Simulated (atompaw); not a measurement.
Plane-wave convergence, PAW (atompaw) potential for niobium (Nb)

niobium (Nb), PAW, made with atompaw 4.2.0.5 (PBE, scalar-relativistic). Core [Ar] 3d10, reference 4s2 4p6 4d4 5s0 5p0 (charge +1). Waves: 4s (bound): rc 1.80 bohr; 5s (bound, empty): rc 2.20 bohr; 4p (bound): rc 2.00 bohr; 5p (bound, empty): rc 2.20 bohr; 4d (bound): rc 1.95 bohr; 4d channel at 0.65 Ry: rc 1.95 bohr. Local part: troulliermartins scheme with l = 3 at 1 Ry, radius 1.95 bohr. Core correction: smooth core density matched at 2.00 bohr. Augmentation charge: sinc compensation charge, radius 1.65 bohr; PAW radius 2.20 bohr; waves and projectors: custom polynom vanderbiltortho.

The pseudo-atom Hamiltonian at the reference potential is diagonalised in spherical Bessel functions j_l(qr) that vanish at 20 bohr, with q² up to the cutoff. All-electron valence levels (Ry): 4s -4.7633, 5s -0.6924, 4p -3.0113, 5p -0.4227, 4d -0.6842.

**Question.** How do the lowest levels (Ry) of each channel move with the cutoff, and are there ghosts?

**Answer.**

| cutoff (Ry) | s #1 | s #2 | p #1 | p #2 | d #1 | f #1 | f #2 | Σ f·Δε (mRy) |
| --- | --- | --- | --- | --- | --- | --- | --- | --- |
| 8 | -4.6517 | -0.6875 | -2.4710 | -0.3955 | -0.4467 | -0.0610 | 0.0328 | 4415.0 |
| 12 | -4.7553 | -0.6922 | -2.9412 | -0.4207 | -0.5934 | -0.0611 | 0.0326 | 799.7 |
| 18 | -4.7628 | -0.6923 | -3.0096 | -0.4226 | -0.6763 | -0.0611 | 0.0325 | 43.0 |
| 30 | -4.7632 | -0.6924 | -3.0110 | -0.4227 | -0.6836 | -0.0612 | 0.0323 | 4.9 |
| 40 | -4.7633 | -0.6924 | -3.0113 | -0.4227 | -0.6840 | -0.0612 | 0.0323 | 0.9 |
| 50 | -4.7633 | -0.6924 | -3.0113 | -0.4227 | -0.6841 | -0.0612 | 0.0323 | 0.4 |
| 400 | -4.7633 | -0.6924 | -3.0114 | -0.4227 | -0.6842 | -0.0612 | 0.0323 | 0.0 |

Result: no extra level below or beside the all-electron valence levels (s, p, d, f tested); 10 mRy is reached at 25 Ry and 1 mRy at 40 Ry.

The atompaw run behind this took 3 s on one thread (processor not recorded).
